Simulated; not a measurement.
Reactions of BrClH₄OSi₂, SMILES `O[Si]([SiH3])(Cl)Br`.

Calculated with an electronic-structure code (gas phase, PBE0-D4/def2-TZVP geometries, no zero-point term in ΔE). CCSD(T)/CBS adds triple-zeta CCSD(T) − MP2 to the extrapolated MP2 energy (def2 sets, frozen cores). This one scheme is used for every species. For Br outer-core shells are correlated without core-valence functions, which leaves a few kJ/mol of doubt a bond. Scalar relativity is left out up to krypton. Each species was taken in one conformer, which may not be the lowest.

```
                                                                                   reaction  HF/CBS(def2) (kcal/mol)  CCSD(T)/CBS(def2) (kcal/mol)
                `O[Si]([SiH3])(Cl)Br` + `CN[SiH2]Cl` → `CN[SiH]([SiH3])Cl` + `O[SiH](Cl)Br`                      1.3                           0.9
`O[Si]([SiH3])(Cl)Br` + `CO[CH2][AlH][SiH3]` → `CO[Si](O)(Cl)Br` + `[SiH3][CH2][AlH][SiH3]`                    -58.1                         -54.3
                                `O[Si]([SiH3])(Cl)Br` + CH₃SH → `CS[SiH3]` + `O[SiH](Cl)Br`                    -15.2                         -13.0
                         `O[Si]([SiH3])(Cl)Br` + `NC(N)S` → `NC(S)N[SiH3]` + `O[SiH](Cl)Br`                    -15.0                         -11.5
                       `O[Si]([SiH3])(Cl)Br` + `COB(N)O` → `COB(N)O[SiH3]` + `O[SiH](Cl)Br`                    -28.4                         -21.0
                           `O[Si]([SiH3])(Cl)Br` + `C=CF` → `F/C=C/[SiH3]` + `O[SiH](Cl)Br`                     -4.4                          -1.5
                                `O[Si]([SiH3])(Cl)Br` + CH₃OH → `CO[SiH3]` + `O[SiH](Cl)Br`                    -27.2                         -20.4
```

Largest T1 diagnostic: 0.012, for `F/C=C/[SiH3]`.

Wall times of runs on species here (6 to 14 atoms): PBE0-D4/def2-TZVP relaxation (17 runs), 2.7 s to 1.7 min each on 2 to 4 threads, plus one NVIDIA H100 GPU for 2 of the runs; PBE0-D4/def2-TZVP vibrational analysis (13 runs), 7.5 s to 6.6 min each on 2 to 4 threads. They ran on various AMD EPYC, Arm Neoverse and Intel Xeon processors (where recorded). Some hosts and some GPUs were shared with other jobs. The program was a development build.
